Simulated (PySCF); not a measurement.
# Finite-field polarisability of Xe²⁺ (xenon, charge +2)

[Kr] 4d10 5s2 5p4, high-spin 3P determinant. Calculation: PySCF 2.14, in aug-cc-pVDZ-PP with ECP28MDF; a scalar-relativistic core potential. Frozen: 4s2 4p6 4d10. Energy changes in a uniform field (μhartree):

| axis | F (au) | HF | MP2 | CCSD | CCSD(T) |
| --- | --- | --- | --- | --- | --- |
| x | 0.0039 | -98.282 | -96.996 | -96.787 | -96.842 |
| x | 0.0078 | -393.140 | -387.999 | -387.166 | -387.384 |
| y | 0.0039 | -99.934 | -99.986 | -100.345 | -100.396 |
| y | 0.0078 | -399.771 | -399.983 | -401.419 | -401.622 |

By symmetry the remaining axis equals x.

Derive α along x at CCSD(T) from the two fields.

With ΔE = −αF²/2 − γF⁴/24, α = −(16 ΔE(F) − ΔE(2F))/(6F²) = 12.73 bohr³.

And the mean polarisability at each level?

The components xx, yy, zz at CCSD(T) are 12.73, 13.20, 12.73, the third axis being equal by symmetry to one of the two computed. Means: HF 13.00, MP2 12.89, CCSD 12.88, CCSD(T) 12.89 bohr³.

A double-zeta set is small for polarisabilities.
